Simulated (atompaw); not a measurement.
## Logarithmic derivatives: lawrencium, PAW (atompaw)

| Item | Value |
| --- | --- |
| Element | Lr (Z = 103) |
| Generator | atompaw 4.2.0.5 |
| Type | PAW |
| Functional | LDA (PW92) |
| Relativity | scalar-relativistic |
| Frozen core | [Xe] 4f14 5d10 |
| Valence charge | 25 |
| Reference configuration | 5f14 6s2 6p6 6d0 7s2 7p1 |
| Partial waves | 6s (bound): rc 2.10 bohr; 7s (bound): rc 0.55 bohr; 6p (bound): rc 2.65 bohr; 7p (bound): rc 2.35 bohr; 6d (bound, empty): rc 3.00 bohr; 6d channel at 0.3 Ry: rc 3.00 bohr; 5f (bound): rc 1.60 bohr; 5f channel at 1.55 Ry: rc 1.60 bohr |
| Local potential | bessel scheme, radius 2.90 bohr |
| Core correction | smooth core density matched at 2.20 bohr |
| Augmentation charge | besselshape compensation charge, radius 2.30 bohr; PAW radius 3.00 bohr; waves and projectors: custom rrkj gramschmidtortho |

The phase is arctan(r·u′/u) with u = r·R(r), unwrapped; energies in Ry, scanned from -7 to 5 Ry. A pole is an energy at which the radial function vanishes at the test radius. The pseudo phase is shifted by a multiple of π to meet the all-electron one at the reference energy, and phase errors are pseudo minus all-electron; the curves can meet again beyond the range given. Levels narrower than the energy grid can be missing from the lists of poles.

Question: For each channel, where are the poles, and over which energies does the pseudopotential scatter like the atom?

Answer:

| channel | radius (bohr) | reference energy (Ry) | poles, all-electron | poles, pseudo | unbroken range about the reference energy with phases within 0.05 rad | phase error 1 Ry above the reference energy (rad) |
| --- | --- | --- | --- | --- | --- | --- |
| s | 3.02 | -0.50 | -5.41, 1.20 | -5.41, 1.22, 2.74 | below 2.4 | +0.002 |
| p | 3.02 | -0.15 | -2.31, 3.10 | -2.31, 3.26 | below 4.9 | +0.009 |
| d | 3.02 | -0.24 | 0.46 | 0.46 | below 2.7 | +0.000 |
| f | 3.02 | -1.06 | -1.04, 3.35 | -1.04, 3.42 | below 4.8 | +0.001 |

Phases in the s channel:

```csv
E (Ry),all-electron,pseudo
-7.00,1.434,1.435
-6.76,1.431,1.431
-6.52,1.428,1.428
-6.28,1.424,1.424
-6.04,1.420,1.420
-5.80,1.413,1.413
-5.56,1.396,1.396
-5.32,-1.712,-1.712
-5.08,-1.728,-1.728
-4.84,-1.736,-1.736
-4.60,-1.743,-1.742
-4.36,-1.750,-1.749
-4.12,-1.757,-1.757
-3.88,-1.765,-1.765
-3.64,-1.774,-1.774
-3.40,-1.784,-1.784
-3.16,-1.796,-1.796
-2.92,-1.810,-1.810
-2.68,-1.827,-1.826
-2.44,-1.847,-1.847
-2.20,-1.873,-1.873
-1.96,-1.907,-1.906
-1.72,-1.953,-1.952
-1.48,-2.020,-2.020
-1.24,-2.127,-2.126
-1.00,-2.319,-2.318
-0.76,-2.710,-2.710
-0.52,-3.415,-3.415
-0.28,-4.019,-4.018
-0.04,-4.319,-4.318
0.20,-4.473,-4.472
0.44,-4.565,-4.563
0.68,-4.626,-4.624
0.92,-4.671,-4.669
1.16,-4.707,-4.705
1.40,-4.737,-4.735
1.64,-4.764,-4.762
1.88,-4.789,-4.790
2.12,-4.814,-4.820
2.36,-4.841,-4.868
2.60,-4.870,-5.373
2.84,-4.904,-7.927
3.08,-4.945,-7.990
3.32,-5.000,-8.032
3.56,-5.077,-8.075
3.80,-5.198,-8.126
4.04,-5.413,-8.194
4.28,-5.837,-8.291
4.52,-6.521,-8.448
4.76,-7.064,-8.727
5.00,-7.342,-9.228
```

The atompaw run behind this took 8.6 s (wall time) on one thread (processor not recorded).
